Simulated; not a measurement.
Values are calculated unless marked as measured or tabulated.
Species: the nobelium ion No3+. Configuration: [Rn] 5f12 7p1 (not the ground configuration).

Code: a radial shooting solver on a logarithmic mesh with Libxc functionals. Model: Dirac Kohn-Sham, PBE, spin-unpolarised, spherical densities, point nucleus; open shells fill j = l - 1/2 first.

Energy parts (eV):
part                       energy
total                 -1001641.83
kinetic                1320728.51
electron-nucleus      -2670375.19
Hartree                 363859.42
exchange-correlation    -15854.58

Orbitals (lengths in bohr, moments of r in powers of bohr):
[
 {"orbital": "1s1/2", "occ.": "2", "eigenvalue (eV)": "-150039.5", "<r^2>": "0.0001916", "<1/r>": "151.4"},
 {"orbital": "2s1/2", "occ.": "2", "eigenvalue (eV)": "-29216.99", "<r^2>": "0.002774", "<1/r>": "39.22"},
 {"orbital": "2p1/2", "occ.": "2", "eigenvalue (eV)": "-28240.72", "<r^2>": "0.001864", "<1/r>": "38.99"},
 {"orbital": "2p3/2", "occ.": "4", "eigenvalue (eV)": "-21741.00", "<r^2>": "0.003020", "<1/r>": "25.71"},
 {"orbital": "3s1/2", "occ.": "2", "eigenvalue (eV)": "-7634.041", "<r^2>": "0.01808", "<1/r>": "14.02"},
 {"orbital": "3p1/2", "occ.": "2", "eigenvalue (eV)": "-7195.082", "<r^2>": "0.01608", "<1/r>": "13.87"},
 {"orbital": "3p3/2", "occ.": "4", "eigenvalue (eV)": "-5657.048", "<r^2>": "0.02210", "<1/r>": "10.34"},
 {"orbital": "3d3/2", "occ.": "4", "eigenvalue (eV)": "-5001.011", "<r^2>": "0.01636", "<1/r>": "10.24"},
 {"orbital": "3d5/2", "occ.": "6", "eigenvalue (eV)": "-4711.079", "<r^2>": "0.01792", "<1/r>": "9.621"},
 {"orbital": "4s1/2", "occ.": "2", "eigenvalue (eV)": "-2083.411", "<r^2>": "0.08222", "<1/r>": "5.998"},
 {"orbital": "4p1/2", "occ.": "2", "eigenvalue (eV)": "-1880.759", "<r^2>": "0.08104", "<1/r>": "5.870"},
 {"orbital": "4p3/2", "occ.": "4", "eigenvalue (eV)": "-1459.472", "<r^2>": "0.1064", "<1/r>": "4.662"},
 {"orbital": "4d3/2", "occ.": "4", "eigenvalue (eV)": "-1149.954", "<r^2>": "0.1031", "<1/r>": "4.491"},
 {"orbital": "4d5/2", "occ.": "6", "eigenvalue (eV)": "-1076.276", "<r^2>": "0.1107", "<1/r>": "4.271"},
 {"orbital": "4f5/2", "occ.": "6", "eigenvalue (eV)": "-668.4611", "<r^2>": "0.09900", "<1/r>": "4.038"},
 {"orbital": "4f7/2", "occ.": "8", "eigenvalue (eV)": "-647.7502", "<r^2>": "0.1025", "<1/r>": "3.956"},
 {"orbital": "5s1/2", "occ.": "2", "eigenvalue (eV)": "-512.4000", "<r^2>": "0.3325", "<1/r>": "2.730"},
 {"orbital": "5p1/2", "occ.": "2", "eigenvalue (eV)": "-428.1715", "<r^2>": "0.3534", "<1/r>": "2.611"},
 {"orbital": "5p3/2", "occ.": "4", "eigenvalue (eV)": "-317.0485", "<r^2>": "0.4641", "<1/r>": "2.146"},
 {"orbital": "5d3/2", "occ.": "4", "eigenvalue (eV)": "-196.2722", "<r^2>": "0.5536", "<1/r>": "1.930"},
 {"orbital": "5d5/2", "occ.": "6", "eigenvalue (eV)": "-179.9264", "<r^2>": "0.5979", "<1/r>": "1.840"},
 {"orbital": "6s1/2", "occ.": "2", "eigenvalue (eV)": "-101.1088", "<r^2>": "1.555", "<1/r>": "1.151"},
 {"orbital": "6p1/2", "occ.": "2", "eigenvalue (eV)": "-75.0670", "<r^2>": "1.888", "<1/r>": "1.033"},
 {"orbital": "6p3/2", "occ.": "4", "eigenvalue (eV)": "-56.3173", "<r^2>": "2.653", "<1/r>": "0.8397"},
 {"orbital": "5f5/2", "occ.": "6", "eigenvalue (eV)": "-45.7976", "<r^2>": "1.117", "<1/r>": "1.365"},
 {"orbital": "5f7/2", "occ.": "6", "eigenvalue (eV)": "-43.2213", "<r^2>": "1.183", "<1/r>": "1.327"},
 {"orbital": "6d3/2", "occ.": "0", "eigenvalue (eV)": "-28.2582", "<r^2>": "4.977", "<1/r>": "0.6052"},
 {"orbital": "7s1/2", "occ.": "0", "eigenvalue (eV)": "-27.8771", "<r^2>": "8.485", "<1/r>": "0.4612"},
 {"orbital": "6d5/2", "occ.": "0", "eigenvalue (eV)": "-26.8143", "<r^2>": "5.456", "<1/r>": "0.5748"},
 {"orbital": "7p1/2", "occ.": "1", "eigenvalue (eV)": "-21.8610", "<r^2>": "11.24", "<1/r>": "0.3982"},
 {"orbital": "7p3/2", "occ.": "0", "eigenvalue (eV)": "-18.8642", "<r^2>": "14.59", "<1/r>": "0.3470"},
 {"orbital": "6f5/2", "occ.": "0", "eigenvalue (eV)": "-10.6631", "<r^2>": "21.84", "<1/r>": "0.2724"},
 {"orbital": "6f7/2", "occ.": "0", "eigenvalue (eV)": "-10.5917", "<r^2>": "22.25", "<1/r>": "0.2704"}
]

The highest occupied level is 7p1/2 at -21.861 eV. The configuration is held as typed, so some empty levels lie below it. The density falls to 0.001 e/bohr^3 at r = 4.14 bohr. Summed over all electrons, <r^2> = 55.16 bohr^2, which gives a Langevin (diamagnetic) susceptibility term of -43.7 x 10^-6 cm^3/mol.

Cost: the run behind this took 0.28 s of wall time on one thread (processor not recorded).
